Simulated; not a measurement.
Results of a calculation; reference values are marked as such.
Task: Am55+, 40 electrons, occupied as [Kr] 4d4. Code: a radial shooting solver on a logarithmic mesh with Libxc functionals. Model: scalar-relativistic Kohn-Sham, LB94 model potential, spin-polarised, spherical densities, finite nucleus; open shells are filled with parallel spins first (spin-orbit coupling, left out, can overturn this in heavy ions); Fermi nuclear charge, rms radius 5.9048 fm. Some entries of the table are withheld. Estimate them.

| orbital | occ. | eigenvalue (Ry) | <r> (bohr) | <r^2> (bohr^2) |
|---|---|---|---|---|
| 1s down | 1 | -9465.558 | 0.01300 | 0.0002383 |
| 1s up | 1 | -9465.538 | 0.01300 | 0.0002383 |
| 2s up | 1 | -1972.458 | 0.05448 | 0.003538 |
| 2s down | 1 | -1972.323 | 0.05447 | 0.003537 |
| 2p up | 3 | -1660.600 | 0.05119 | 0.003214 |
| 2p down | 3 | -1660.493 | 0.05118 | 0.003213 |
| 3s up | 1 | -661.6696 | 0.1393 | 0.02222 |
| 3s down | 1 | -661.5512 | 0.1394 | 0.02224 |
| 3p up | 3 | -575.0854 | 0.1436 | 0.02389 |
| 3p down | 3 | -574.9946 | 0.1436 | 0.02391 |
| 3d up | 5 | -505.3451 | 0.1303 | 0.01975 |
| 3d down | 5 | -505.0809 | 0.1304 | 0.01978 |
| 4s up | 1 | -306.5522 | 0.2815 | 0.08920 |
| 4s down | 1 | -305.9304 | 0.2812 | 0.08902 |
| 4p up | 3 | -275.1503 | 0.2966 | 0.09959 |
| 4p down | 3 | -274.4603 | 0.2963 | 0.09945 |
| 4d up | 4 | -247.5794 | (1) | (2) |
| 4d down | 0 | -246.9450 | (3) | (4) |
| 5s up | 0 | -177.1294 | 0.4802 | (5) |
| 5s down | 0 | -176.7052 | 0.4808 | (6) |
| 5p up | 0 | -162.7294 | 0.5054 | 0.2869 |
| 5p down | 0 | -162.3384 | 0.5060 | 0.2876 |

Result: 
(1) 4d up <r> (bohr): 0.2946
(2) 4d up <r^2> (bohr^2): 0.09928
(3) 4d down <r> (bohr): 0.2942
(4) 4d down <r^2> (bohr^2): 0.09905
(5) 5s up <r^2> (bohr^2): 0.2579
(6) 5s down <r^2> (bohr^2): 0.2585

The run behind this took 0.24 s (wall time) on one thread (processor not recorded).
